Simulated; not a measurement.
The numbers below are computed, except where a source is named.
Ionisation ladder of americium, from Am22+ to Am43+. Each ion is in the ground configuration listed by NIST, and IE = E(next ion) - E(this ion). Level of theory: Dirac Kohn-Sham, relativistic LDA (MacDonald-Vosko exchange, VWN5 correlation), spin-unpolarised, spherical densities, finite nucleus; open shells fill j = l - 1/2 first; Fermi nuclear charge, rms radius 5.9048 fm (a radial shooting solver on a logarithmic mesh with Libxc functionals).

species           configuration  E (hartree)  IE, Delta-SCF (eV)  -e(HOMO) (eV)   HOMO  <r> HOMO (bohr)  IE, NIST (eV)    kind  error (eV)
Am22+             [Xe] 4f14 5d5  -30233.1604              572.23         557.02  5d5/2            0.744            571  theory        +1.2
Am23+             [Xe] 4f14 5d4  -30212.1311              616.84         601.10  5d3/2            0.720            616  theory        +0.8
Am24+             [Xe] 4f14 5d3  -30189.4628              648.57         632.64  5d3/2            0.713            646  theory        +2.6
Am25+             [Xe] 4f14 5d2  -30165.6284              680.67         664.56  5d3/2            0.707            680  theory        +0.7
Am26+             [Xe] 4f14 5d1  -30140.6141              713.13         696.84  5d3/2            0.700            711  theory        +2.1
Am27+                 [Xe] 4f14  -30114.4070              856.50         839.32  5p3/2            0.664            870  theory       -13.5
Am28+    [Kr] 4d10 4f14 5s2 5p5  -30082.9314              891.02         873.71  5p3/2            0.660            900  theory        -9.0
Am29+    [Kr] 4d10 4f14 5s2 5p4  -30050.1872              925.77         908.36  5p3/2            0.655            940  theory       -14.2
Am30+    [Kr] 4d10 4f14 5s2 5p3  -30016.1658              960.71         943.21  5p3/2            0.650            980  theory       -19.3
Am31+    [Kr] 4d10 4f14 5s2 5p2  -29980.8604              1086.1         1066.9  5p1/2            0.594           1090  theory        -3.9
Am32+    [Kr] 4d10 4f14 5s2 5p1  -29940.9475              1124.6         1105.3  5p1/2            0.590           1130  theory        -5.4
Am33+        [Kr] 4d10 4f14 5s2  -29899.6183              1235.9         1216.3  5s1/2            0.576           1240  theory        -4.1
Am34+        [Kr] 4d10 4f14 5s1  -29854.1980              1275.2         1255.6  5s1/2            0.573           1280  theory        -4.8
Am35+            [Kr] 4d10 4f14  -29807.3339              1508.8         1475.2  4f7/2            0.321           1410  theory       +98.8
Am36+            [Kr] 4d10 4f13  -29751.8864              1576.7         1542.6  4f7/2            0.318           1490  theory       +86.7
Am37+            [Kr] 4d10 4f12  -29693.9442              1645.7         1611.0  4f7/2            0.314           1570  theory       +75.7
Am38+            [Kr] 4d10 4f11  -29633.4675              1715.7         1680.5  4f7/2            0.311           1650  theory       +65.7
Am39+            [Kr] 4d10 4f10  -29570.4170              1786.8         1751.1  4f7/2            0.308           1730  theory       +56.8
Am40+             [Kr] 4d10 4f9  -29504.7535              1858.9         1822.7  4f7/2            0.305           1820  theory       +38.9
Am41+             [Kr] 4d10 4f8  -29436.4384              1932.1         1895.4  4f7/2            0.303           1900  theory       +32.1
Am42+             [Kr] 4d10 4f7  -29365.4334              2006.4         1969.1  4f7/2            0.300           1980  theory       +26.4
Am43+             [Kr] 4d10 4f6  -29291.7003              2099.8         2061.6  4f5/2            0.293           2070  theory       +29.8

Reference values: NIST Atomic Spectra Database (exp. = measured, semi-emp. = semi-empirical, theory = theoretical value adopted there). The ionisation energy per charge of the ion left behind rises most, in proportion, at Am27+ ([Xe] 4f14), from 26.412 to 30.589 eV. Spin polarisation and multiplet splitting are left out, so open shells lie too high by an amount that depends on their filling.

Beside tabulated values, note that spin-unpolarised runs miss the spin-polarisation part of the exchange energy of open shells.

Timing: 23 timed runs behind this took 0.11 to 0.16 s of wall time each (median 0.13 s), on one thread (processor not recorded).
